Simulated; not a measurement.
Relaxation of [Al(Me)2H]+ (intended: bonds 2 Al–C, 1 Al–H, 6 C–H; reference geometry (rough parent molecule geometry)). Method: PBE0/def2-TZVP, unrestricted as run.

Input:
```yaml
crystal:
  periodic: [false, false, false]
  atoms:
    - { symbol: Al, position_ang: [0.5501, -0.1344, -0.3526] }
    - { symbol: C, position_ang: [-0.4235, -1.6957, 0.4028] }
    - { symbol: H, position_ang: [-0.3402, -2.5826, -0.2377] }
    - { symbol: H, position_ang: [-1.4951, -1.4945, 0.5276] }
    - { symbol: H, position_ang: [-0.0548, -2.0, 1.389] }
    - { symbol: C, position_ang: [0.0606, 1.7843, -0.1634] }
    - { symbol: H, position_ang: [0.7006, 2.4263, -0.7823] }
    - { symbol: H, position_ang: [0.1524, 2.1536, 0.8645] }
    - { symbol: H, position_ang: [-0.9744, 1.989, -0.4643] }
    - { symbol: H, position_ang: [1.8243, -0.4459, -1.1836] }
basis:
  gaussian: { orbitals: def2-TZVP }
hamiltonian:
  xc: pbe0
total_charge: 1
magnetization:
  spin_polarized: true
  initial_magnetization: 1
relax:
  f_tol: 0.004
  max_steps: 150
  escape_saddle: false
```

Output:

```
[...]
integrals: 0.05 GiB planned
947 factors; their error is unknown
mean field: 0.62 GiB planned
mean field -8771.15851488 eV, -322.3341301172 hartree, gradient 2.0e-5 eV, S^2 0.755560; 0 other end points of the search recorded, 0 dependent functions left out
the calculation of the forces begins
reference -8771.15854740 eV, -322.3341313122 hartree; 16, 15 occupied and 125, 126 virtual orbitals, 947 factors
relax step  13: F+E_penalty+E_count = -8771.15851488 eV  Δ(F+E_penalty+E_count) = -4.657e-4 eV  max|allowed force component| = 3.225e-2 eV/Å  Δτ_max = 0.0333 Å  (34 SCF iters, accepted)
these checks for a lower state are left out or cut short: starts, cluster_reference, orbital_swaps, neighbouring_geometries, increment
integrals: 0.05 GiB planned
947 factors; their error is unknown
mean field: 0.62 GiB planned
mean field -8771.15880061 eV, -322.3341406176 hartree, gradient 1.6e-5 eV, S^2 0.755340; 0 other end points of the search recorded, 0 dependent functions left out
the calculation of the forces begins
reference -8771.15883314 eV, -322.3341418130 hartree; 16, 15 occupied and 125, 126 virtual orbitals, 947 factors
relax step  14: F+E_penalty+E_count = -8771.15880061 eV  Δ(F+E_penalty+E_count) = -2.857e-4 eV  max|allowed force component| = 4.317e-2 eV/Å  Δτ_max = 0.0196 Å  (35 SCF iters, accepted)
these checks for a lower state are left out or cut short: starts, cluster_reference, orbital_swaps, neighbouring_geometries, increment
integrals: 0.05 GiB planned
947 factors; their error is unknown
mean field: 0.62 GiB planned
mean field evaluation 160: about -8771.1588 eV, gradient 2.2e-1 eV
mean field -8771.15898187 eV, -322.3341472785 hartree, gradient 1.3e-5 eV, S^2 0.755456; 0 other end points of the search recorded, 0 dependent functions left out
the calculation of the forces begins
reference -8771.15901439 eV, -322.3341484738 hartree; 16, 15 occupied and 125, 126 virtual orbitals, 947 factors
relax step  15: F+E_penalty+E_count = -8771.15898187 eV  Δ(F+E_penalty+E_count) = -1.813e-4 eV  max|allowed force component| = 1.619e-2 eV/Å  Δτ_max = 0.0096 Å  (34 SCF iters, accepted)
these checks for a lower state are left out or cut short: starts, cluster_reference, orbital_swaps, neighbouring_geometries, increment
integrals: 0.05 GiB planned
947 factors; their error is unknown
mean field: 0.62 GiB planned
mean field -8771.15886223 eV, -322.3341428819 hartree, gradient 1.1e-5 eV, S^2 0.755470; 0 other end points of the search recorded, 0 dependent functions left out
the calculation of the forces begins
reference -8771.15889475 eV, -322.3341440770 hartree; 16, 15 occupied and 125, 126 virtual orbitals, 947 factors
relax step  16: F+E_penalty+E_count = -8771.15886223 eV  Δ(F+E_penalty+E_count) = +1.196e-4 eV  max|allowed force component| = 3.906e-2 eV/Å  Δτ_max = 0.0111 Å  (34 SCF iters, rejected (line search))
these checks for a lower state are left out or cut short: starts, cluster_reference, orbital_swaps, neighbouring_geometries, increment
integrals: 0.05 GiB planned
947 factors; their error is unknown
mean field: 0.62 GiB planned
mean field -8771.15902432 eV, -322.3341488388 hartree, gradient 1.4e-5 eV, S^2 0.755454; 0 other end points of the search recorded, 0 dependent functions left out
the calculation of the forces begins
reference -8771.15905684 eV, -322.3341500338 hartree; 16, 15 occupied and 125, 126 virtual orbitals, 947 factors
relax step  17: F+E_penalty+E_count = -8771.15902432 eV  Δ(F+E_penalty+E_count) = -4.246e-5 eV  max|allowed force component| = 2.566e-3 eV/Å  Δτ_max = 0.0054 Å  (26 SCF iters, accepted)
these checks for a lower state are left out or cut short: starts, cluster_reference, orbital_swaps, neighbouring_geometries, increment
integrals: 0.05 GiB planned
947 factors; their error is unknown
mean field: 0.62 GiB planned
mean field -8771.15909224 eV, -322.3341513346 hartree, gradient 1.3e-5 eV, S^2 0.755443; 0 other end points of the search recorded, 0 dependent functions left out
the calculation of the forces begins
reference -8771.15912474 eV, -322.3341525290 hartree; 16, 15 occupied and 125, 126 virtual orbitals, 947 factors
relax step  18: F+E_penalty+E_count = -8771.15909224 eV  Δ(F+E_penalty+E_count) = -6.791e-5 eV  max|allowed force component| = 1.308e-2 eV/Å  Δτ_max = 0.0190 Å  (33 SCF iters, accepted)
these checks for a lower state are left out or cut short: starts, cluster_reference, orbital_swaps, neighbouring_geometries, increment
integrals: 0.05 GiB planned
947 factors; their error is unknown
mean field: 0.62 GiB planned
mean field -8771.15913568 eV, -322.3341529310 hartree, gradient 1.1e-5 eV, S^2 0.755443; 0 other end points of the search recorded, 0 dependent functions left out
the calculation of the forces begins
reference -8771.15916816 eV, -322.3341541247 hartree; 16, 15 occupied and 125, 126 virtual orbitals, 947 factors
relax step  19: F+E_penalty+E_count = -8771.15913568 eV  Δ(F+E_penalty+E_count) = -4.344e-5 eV  max|allowed force component| = 1.564e-2 eV/Å  Δτ_max = 0.0230 Å  (33 SCF iters, accepted)
these checks for a lower state are left out or cut short: starts, cluster_reference, orbital_swaps, neighbouring_geometries, increment
integrals: 0.05 GiB planned
947 factors; their error is unknown
mean field: 0.62 GiB planned
mean field evaluation 192: about -8771.1588 eV, gradient 3.8e-1 eV
mean field -8771.15915209 eV, -322.3341535341 hartree, gradient 1.1e-5 eV, S^2 0.755454; 0 other end points of the search recorded, 0 dependent functions left out
the calculation of the forces begins
reference -8771.15918456 eV, -322.3341547274 hartree; 16, 15 occupied and 125, 126 virtual orbitals, 947 factors
relax step  20: F+E_penalty+E_count = -8771.15915209 eV  Δ(F+E_penalty+E_count) = -1.641e-5 eV  max|allowed force component| = 1.108e-2 eV/Å  Δτ_max = 0.0106 Å  (34 SCF iters, accepted)
these checks for a lower state are left out or cut short: starts, cluster_reference, orbital_swaps, neighbouring_geometries, increment
integrals: 0.05 GiB planned
947 factors; their error is unknown
mean field: 0.62 GiB planned
mean field -8771.15916920 eV, -322.3341541628 hartree, gradient 2.6e-5 eV, S^2 0.755464; 0 other end points of the search recorded, 0 dependent functions left out
the calculation of the forces begins
reference -8771.15920167 eV, -322.3341553560 hartree; 16, 15 occupied and 125, 126 virtual orbitals, 947 factors
relax step  21: F+E_penalty+E_count = -8771.15916920 eV  Δ(F+E_penalty+E_count) = -1.711e-5 eV  max|allowed force component| = 4.680e-3 eV/Å  Δτ_max = 0.0059 Å  (27 SCF iters, accepted)
these checks for a lower state are left out or cut short: starts, cluster_reference, orbital_swaps, neighbouring_geometries, increment
integrals: 0.05 GiB planned
947 factors; their error is unknown
mean field: 0.62 GiB planned
mean field -8771.15917201 eV, -322.3341542663 hartree, gradient 1.5e-5 eV, S^2 0.755466; 0 other end points of the search recorded, 0 dependent functions left out
the calculation of the forces begins
reference -8771.15920448 eV, -322.3341554595 hartree; 16, 15 occupied and 125, 126 virtual orbitals, 947 factors
relax step  22: F+E_penalty+E_count = -8771.15917201 eV  Δ(F+E_penalty+E_count) = -2.816e-6 eV  max|allowed force component| = 1.340e-3 eV/Å  Δτ_max = 0.0023 Å  (26 SCF iters, accepted)
integrals: 0.05 GiB planned
947 factors; their error is unknown
mean field: 0.62 GiB planned
mean field evaluation 224: about -8771.1592 eV, gradient 3.3e-2 eV
mean field -8771.15917201 eV, -322.3341542663 hartree, gradient 1.7e-5 eV, S^2 0.755466; 1 other end points of the search recorded, 0 dependent functions left out
the calculation of the forces begins
reference -8771.15920448 eV, -322.3341554595 hartree; 16, 15 occupied and 125, 126 virtual orbitals, 947 factors
Total energy: -8771.15920448 eV, -322.3341554595 hartree
Atom 0 at     0.836328    -0.032728    -0.471703 Å, force    -0.000554     0.000117    -0.000202 eV/Å
Atom 1 at    -0.486101    -1.580469     0.466559 Å, force     0.001340    -0.001218     0.000901 eV/Å
Atom 2 at    -0.628939    -2.144075    -0.456601 Å, force    -0.000227     0.000732     0.000664 eV/Å
Atom 3 at    -1.334325    -1.042470     0.876207 Å, force    -0.000001     0.000088    -0.000574 eV/Å
Atom 4 at     0.278609    -1.940362     1.156574 Å, force    -0.000904     0.000376    -0.001047 eV/Å
Atom 5 at    -0.060104     1.643758    -0.163884 Å, force     0.000285     0.000380     0.000526 eV/Å
Atom 6 at     0.569607     2.422919    -0.609550 Å, force    -0.000261    -0.000239     0.000060 eV/Å
Atom 7 at    -0.176908     1.842317     0.904029 Å, force     0.000016     0.000015    -0.000466 eV/Å
Atom 8 at    -1.044102     1.661117    -0.638240 Å, force     0.000114    -0.000160     0.000009 eV/Å
Atom 9 at     2.045935    -0.829908    -1.063391 Å, force     0.000193    -0.000091     0.000130 eV/Å
Dipole moment:    -0.022367    -0.268274     0.045114 e Å
```

Vibrations at the relaxed geometry, end of the output:

```
Atom 2 at    -0.628939    -2.144074    -0.456601 Å, force    -0.000225     0.000739     0.000677 eV/Å
Atom 3 at    -1.334325    -1.042469     0.876207 Å, force     0.000003     0.000091    -0.000583 eV/Å
Atom 4 at     0.278610    -1.940362     1.156574 Å, force    -0.000887     0.000394    -0.001083 eV/Å
Atom 5 at    -0.060104     1.643758    -0.163884 Å, force     0.000295     0.000397     0.000483 eV/Å
Atom 6 at     0.569607     2.422919    -0.609550 Å, force    -0.000258    -0.000230     0.000055 eV/Å
Atom 7 at    -0.176908     1.842317     0.904029 Å, force     0.000011     0.000022    -0.000476 eV/Å
Atom 8 at    -1.044102     1.661117    -0.638240 Å, force     0.000127    -0.000180     0.000044 eV/Å
Atom 9 at     2.045935    -0.829908    -1.063390 Å, force     0.000193    -0.000092     0.000126 eV/Å
Dipole moment:    -0.022368    -0.268273     0.045114 e Å
Vibrations: 54.30 76.27 106.21 261.32 354.64 404.58 416.77 443.66 634.61 694.27 716.84 1009.31 1185.90 1368.72 1390.51 1399.91 1420.28 2010.49 3034.60 3049.28 3130.14 3151.82 3203.29 3254.80 cm⁻¹, zero-point energy 2.031637 eV
```

Outcome: the intended bonds are there; minimum. <S²> = 0.76. Bonds are judged by distance (1.2 times the sum of covalent radii, 1.32 for bridging hydrogen, 1.5 where pieces are held stiffly; atoms across a flat four-ring of two O, N, S or halogen bridges, and doubly bridged s-block atoms, are not joined).
